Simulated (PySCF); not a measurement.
Substituent chemical shifts

Parent skeleton `[F:1][SiH:2]([NH:3][SiH3:4])[CH:5]1[CH2:6][CH2:7]1`; one hydrogen on atom 5 is replaced by X. Hydrogens on one atom are averaged.

[PySCF 2.14.0 with density-fitted response routines: GFN2-xTB geometry; NMR shieldings at PBE0/pcSseg-1/GIAO; relativity neglected; rapidly exchanging positions averaged; no solvent; a single conformation]

δ = σ(ref) − σ, references computed at the same level: ¹⁹F (σ = 170.95 ppm) against CFCl3; ²⁹Si (σ = 349.16 ppm), ¹³C (σ = 186.93 ppm), ¹H (σ = 31.72 ppm) against TMS; ¹⁵N (σ = 267.73 ppm) against NH3.

Problem. Give δ (ppm) for X = CH2SiH3, vinyl, ethynyl, NHSiH3, CH2F, CH3, NHCH3, CH2CN, CH=NMe.

Solution. 
```
      X                          SMILES      F1   Si2    N3    Si4    C5    C6    C7  H(Si2)  H(Si4)
CH2SiH3  F[Si@H](N[SiH3])C1(C[SiH3])CC1  -176.6  -9.0  20.6  -57.1   5.6  15.7  11.0    5.11    4.84
  vinyl     C=CC1([Si@@H](F)N[SiH3])CC1  -185.6  -1.8   6.6  -61.3  17.2  12.7  10.8    5.51    4.64
ethynyl     C#CC1([Si@@H](F)N[SiH3])CC1  -183.3  -9.2  20.5  -59.0   1.0  16.5  15.0    5.35    4.96
 NHSiH3  F[Si@H](N[SiH3])C1(N[SiH3])CC1  -155.2  -4.8  26.7  -57.3  25.3  17.6  12.8    4.58    4.85
   CH2F      FCC1([Si@@H](F)N[SiH3])CC1  -181.6  -0.5  19.9  -58.0  13.4  12.4   5.8    5.09    4.86
    CH3        CC1([Si@H](F)N[SiH3])CC1  -183.3  -8.7  18.5  -58.1   4.1  10.8  11.0    5.14    4.83
  NHCH3      CNC1([Si@@H](F)N[SiH3])CC1  -177.4  -7.0  19.8  -56.8  30.3  11.7  13.5    5.28    4.86
  CH2CN     N#CCC1([Si@H](F)N[SiH3])CC1  -186.5  -8.3  21.5  -57.8   8.9  12.0  10.6    5.33    4.84
 CH=NMe   C/N=C/C1([Si@H](F)N[SiH3])CC1  -176.7  -9.8  25.3  -56.9  14.5  21.3  15.9    5.23    4.82
```

Problem. Which position responds most, and to which substituents?

Solution. F1: from -186.5 ppm with CH2CN to -155.2 ppm with NHSiH3.

Unscaled 19F shifts against computed CFCl3 carry errors that often reach 10 to 50 ppm. Experimental scales use liquid or dissolved standards, which lie at an offset from isolated NH3 (liquid NH3: subtract about 20 ppm).

Run times: 9 timed runs behind this (PBE0/pcSseg-1 NMR shielding; inputs of 19 to 23 atoms) took 64 s to 2.2 min of wall time each (median 94 s), on one thread of Arm Neoverse N1. The hosts were shared with other jobs.
